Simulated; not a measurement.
Problem. The mean radii <r> (bohr) of the occupied orbitals of an atom or ion are listed with their occupations. Calculated with a radial shooting solver on a logarithmic mesh with Libxc functionals: scalar-relativistic Kohn-Sham, PBEsol, spin-unpolarised, spherical densities, finite nucleus; Fermi nuclear charge, rms radius of each element as measured or else 0.836 A^(1/3) + 0.57 fm.

| orbital | occ. | <r> |
|---|---|---|
| 1s | 2 | 0.01200 |
| 2s | 2 | 0.05033 |
| 2p | 6 | 0.04812 |
| 3s | 2 | 0.1302 |
| 3p | 6 | 0.1364 |
| 3d | 10 | 0.1247 |
| 4s | 2 | 0.2795 |
| 4p | 6 | 0.3048 |
| 4d | 10 | 0.3149 |
| 4f | 14 | 0.3047 |
| 5s | 2 | 0.5667 |
| 5p | 6 | 0.6432 |
| 5d | 10 | 0.7434 |
| 6s | 2 | 1.253 |
| 6p | 6 | 1.595 |
| 5f | 12 | 1.108 |

Name the element and its charge.

Solution. Z = 100, fermium, charge +2: Fm2+ in [Rn] 5f12. The 1s radius gives Z: for a bare nucleus <r> = (2 gamma + 1)/(2Z) with gamma = sqrt(1 - (Z/c)^2), 0.01184 bohr for Z = 100, and screening makes it slightly larger (0.01200 here). The occupations add up to 98, and the charge is Z minus that.

Cost: the calculation behind this took 0.25 s of wall time on one thread (processor not recorded).
